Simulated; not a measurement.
C₂H₂Cl₂Si (`ClC1=C(Cl)[SiH2]1`). Total charge 0; spin multiplicity 1.

```xyz
7

Cl    1.426    1.213   -1.814
C     0.500    0.426   -0.637
C    -0.789    0.185   -0.427
Cl   -2.246    0.527   -1.214
Si    0.242   -0.514    0.894
H     0.526   -1.967    0.972
H     0.340    0.129    2.226
```

(1) List the harmonic frequencies (cm⁻¹, unscaled) at PBE0-D4/def2-TZVP. (An estimate is asked.)

(2) Is this a minimum?

(3) Give the ideal-gas thermochemistry at 298.15 K and 1 bar (rigid rotor, harmonic oscillator; point group C2v, symmetry number 2).

## Answers

(1) The calculation gave: 134, 196, 283, 439, 482, 574, 632, 652, 685, 924, 983, 1032, 1668, 2234, 2246.

(2) Yes, all 15 modes are real.

(3) Zero-point energy 78.7 kJ/mol; H(298) − E = 96.2 kJ/mol; entropy 324.0 J/(mol·K), of which translation 169.1, rotation 113.1, vibration 41.9; G(298) − E = -0.4 kJ/mol.

Wall times of runs on this molecule (7 atoms): PBE0-D4/def2-TZVP relaxation, 37 s; PBE0-D4/def2-TZVP vibrational analysis, 2.8 min. They ran on 2 threads of Arm Neoverse V1. The hosts were shared with other jobs. The program was a development build.
